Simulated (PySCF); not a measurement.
## Rf⁷⁹⁺: ionisation energy

Rf⁷⁹⁺ [Ar] 3d7 (4F) → Rf⁸⁰⁺ [Ar] 3d6 (5D), as a difference of total energies. Calculation: PySCF 2.14, in an even-tempered Gaussian basis (16 s from 28 bohr⁻², ratio 2.5; 13 p from 37 bohr⁻², ratio 2.5; 7 d from 37 bohr⁻², ratio 2.5; 4 f from 140 bohr⁻², ratio 2.7; 3 g from 210 bohr⁻², ratio 2.7); the spin-free X2C one-electron Hamiltonian (Gaussian nucleus). Correlated levels: outer shells: [Ne] frozen; virtual orbitals above 40 to 60 times the deepest correlated orbital energy dropped. The calculations carry no spin-orbit coupling.

| method | ionisation energy (eV) |
| --- | --- |
| UHF | 10910.8 |
| LDA | 10907.5 |
| PBE | 10910.1 |
| PBE0 | 10910.8 |
| r2SCAN | 10913.4 |
| M06-L | 10912.9 |
| M06-2X | 10909.7 |
| MP2 (outer shells) | 10912.1 |
| SCS-MP2 (outer shells) | 10912.3 |

Spin-orbit coupling is strong in these open shells (close to jj coupling). The scalar numbers leave it out and a first-order estimate fails, so it can dominate the gap to the real levels.

Breit and QED terms and the two-electron picture change are absent.

For comparison: 10780 ± 140 eV (theoretical estimate listed by NIST; NIST Atomic Spectra Database, ionization energies).
